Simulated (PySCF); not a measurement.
A series of related molecules.

All values: CAM-B3LYP/def2-SVPD (PySCF) at GFN2-xTB geometries, gas phase, one conformer each. Core orbitals are frozen in the response; Δα² is half the sum of the squared differences of the principal polarisabilities.

(1) Rank by mean static polarisability, highest first.
A. `C=CN(C)C`
B. `c1cccc(C=C)n1`
C. `C=CC1CCC1`
D. `C=COC=O`
E. `C=CC(F)=C(F)F`
F. `C=CS(=O)(=O)C(F)(F)F`

(2) Rank by dipole moment, lowest first.
A. `[CH2:1]=[CH:2][CH:3]([F:4])[F:5]` with C1–C2–C3–F4 -128°
B. `[CH2:1]=[CH:2][O:3][CH:4]([F:5])[F:6]` with C1–C2–O3–C4 9°, C2–O3–C4–F5 168°
C. `[CH2:1]=[CH:2][CH2:3][CH2:4][CH3:5]` with C1–C2–C3–C4 118°, C2–C3–C4–C5 180° (1-pentene)
D. `[CH2:1]=[CH:2][c:3]1[cH:4][cH:5][cH:6][cH:7][n:8]1` with C1–C2–C3–C4 180°
E. `C=CN(C)C`
F. `[CH2:1]=[CH:2][S:3](=[O:4])(=[O:5])[C:6]([F:7])([F:8])[F:9]` with C1–C2–S3–O4 148°

## Answers

(1) B (13.29 Å³), C (10.36 Å³), F (9.70 Å³), A (9.10 Å³), E (8.24 Å³), D (6.80 Å³).

(2) C (0.41 D), E (1.53 D), D (1.88 D), A (2.33 D), B (2.63 D), F (4.45 D).

All values together:

```csv
SMILES,formula,μ (D),HOMO (eV),LUMO (eV),α (Å³),Δα (Å³),electrons,α per electron (Å³)
C=COC(F)F,C3H4F2O,2.63,-9.20,1.09,6.47,2.38,48,0.135
C=CCCC,C5H10,0.41,-8.73,1.50,9.32,3.71,40,0.233
C=CC1CCC1,C6H10,0.45,-8.60,1.49,10.36,3.97,46,0.225
C=COC=O,C3H4O2,1.87,-9.11,0.32,6.80,4.75,38,0.179
C=CCl,C2H3Cl,1.50,-8.97,0.82,5.88,3.33,32,0.184
C=CN(C)C,C4H9N,1.53,-6.95,1.31,9.10,3.96,40,0.227
C=CCOC,C4H8O,1.33,-8.98,1.12,8.13,2.39,40,0.203
C=CCF,C3H5F,1.81,-9.14,1.29,5.76,2.48,32,0.180
C=Cc1ccccn1,C7H7N,1.88,-8.02,-0.30,13.29,9.90,56,0.237
C=CS(=O)(=O)C(F)(F)F,C3H3F3O2S,4.45,-10.67,-0.92,9.70,2.79,80,0.121
C=CC(F)F,C3H4F2,2.33,-9.88,0.55,5.84,2.40,40,0.146
C=CC(F)=C(F)F,C4H3F3,1.73,-8.38,-0.12,8.24,7.04,54,0.153
```

Conformers: `[CH2:1]=[CH:2][O:3][CH:4]([F:5])[F:6]` with C1–C2–O3–C4 9°, C2–O3–C4–F5 168°; `[CH2:1]=[CH:2][CH2:3][CH2:4][CH3:5]` with C1–C2–C3–C4 118°, C2–C3–C4–C5 180°; `[CH2:1]=[CH:2][CH:3]1[CH2:4][CH2:5][CH2:6]1` with C1–C2–C3–C4 -127°, C2–C3–C4–C5 -105°, C3–C4–C5–C6 -10°, C4–C5–C6–C3 10°, C2–C3–C6–C5 105°; `[CH2:1]=[CH:2][O:3][CH:4]=[O:5]` with C1–C2–O3–C4 180°, C2–O3–C4–O5 0°; `[CH2:1]=[CH:2][CH2:3][O:4][CH3:5]` with C1–C2–C3–O4 -130°, C2–C3–O4–C5 69°; `[CH2:1]=[CH:2][CH2:3][F:4]` with C1–C2–C3–F4 0°; `[CH2:1]=[CH:2][c:3]1[cH:4][cH:5][cH:6][cH:7][n:8]1` with C1–C2–C3–C4 180°; `[CH2:1]=[CH:2][S:3](=[O:4])(=[O:5])[C:6]([F:7])([F:8])[F:9]` with C1–C2–S3–O4 148°; `[CH2:1]=[CH:2][CH:3]([F:4])[F:5]` with C1–C2–C3–F4 -128°; `[CH2:1]=[CH:2][C:3]([F:4])=[C:5]([F:6])[F:7]` with C1–C2–C3–F4 0°.

Question: How closely does the mean polarisability follow the number of electrons in this set?

Answer: The correlation coefficient is 0.54; α per electron runs from 0.121 to 0.237 Å³.

Run times: 12 timed runs behind this (TDDFT CAM-B3LYP/def2-SVPD; inputs of 6 to 16 atoms) took 4.2 to 65 s of wall time each (median 21 s), on one thread (processor not recorded).
